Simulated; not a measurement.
Reactions of C$_{2}$H$_{6}$OZn (`C[O][Zn][CH3]`).

Computed with an electronic-structure code on PBE0-D4/def2-TZVP structures; ΔE is electronic, products minus reactants. CCSD(T)/CBS adds triple-zeta CCSD(T) − MP2 to the extrapolated MP2 energy (def2 sets, frozen cores). This one scheme is used for every species. DFT in def2-TZVPP. B3LYP here is the variant with VWN-RPA as its local correlation; programs differ in this. For Br outer-core shells are correlated without core-valence functions, which leaves a few kJ/mol of doubt a bond. Scalar relativity is left out up to krypton. Each species was taken in one conformer, which may not be the lowest.

| reaction | ωB97M-V (eV) | B3LYP-D4 (eV) | B2PLYP (eV) |
| --- | --- | --- | --- |
| `C[O][Zn][CH3]` + `N[SiH2]C[SiH2]Cl` → `C[O][Zn][NH2]` + `C[SiH2]C[SiH2]Cl` | 0.32 | 0.31 | 0.29 |
| `C[O][Zn][CH3]` + `C=C[Si](O)(O)F` → `C[O][Zn][OH]` + `C=C[Si](C)(O)F` | 0.75 | 0.73 | 0.73 |
| `C[O][Zn][CH3]` + NH₃ → `[CH3][Zn][NH2]` + CH₃OH | 0.22 | 0.27 | 0.25 |
| `C[O][Zn][CH3]` + HBr → `[CH3][Zn][Br]` + CH₃OH | -1.29 | -1.23 | -1.23 |
| `C[O][Zn][CH3]` + `COC([SiH3])=S` → `C[O][Zn][O]C` + `CC([SiH3])=S` | -0.16 | -0.17 | -0.23 |
| `C[O][Zn][CH3]` + `C=CC(F)S` → `[CH3][Zn][CH](F)S` + `C=COC` | 0.81 | 0.81 | 0.87 |
| `C[O][Zn][CH3]` + `N#CCCO` → `COCCC#N` + `C[O][ZnH]` | 0.72 | 0.68 | 0.75 |
| `C[O][Zn][CH3]` + `[SiH3]S` → `[CH3][Zn][S][SiH3]` + CH₃OH | -0.74 | -0.69 | -0.67 |
| `C[O][Zn][CH3]` + `F[Si](F)(F)F` → `[CH3][Zn][F]` + `CO[Si](F)(F)F` | -0.23 | -0.24 | -0.18 |
| `C[O][Zn][CH3]` + `BNC=C` → `C=C[NH][Zn][CH3]` + `BOC` | 0.08 | 0.12 | 0.12 |

(1) Give the CCSD(T)/CBS values in the same order. (An estimate is asked.)

Largest T1 diagnostic: 0.017, for `C[O][Zn][OH]`.

Results:

(1) The program gave: 0.28, 0.69, 0.24, -1.29, -0.30, 0.91, 0.80, -0.75, -0.19, 0.11 eV.

Wall times of runs on species here (2 to 14 atoms): PBE0-D4/def2-TZVPP single point (29 runs), 0.46 to 9 s each on 2 to 4 threads, plus one NVIDIA H100 GPU for 2 of the runs; PBE0-D4/def2-TZVP vibrational analysis (24 runs), 3.5 s to 3.8 min each on 2 to 4 threads, plus one NVIDIA H100 GPU for one of the runs. They ran on various AMD EPYC, Arm Neoverse and Intel Xeon processors (where recorded). Some hosts and some GPUs were shared, and the program was a development build.
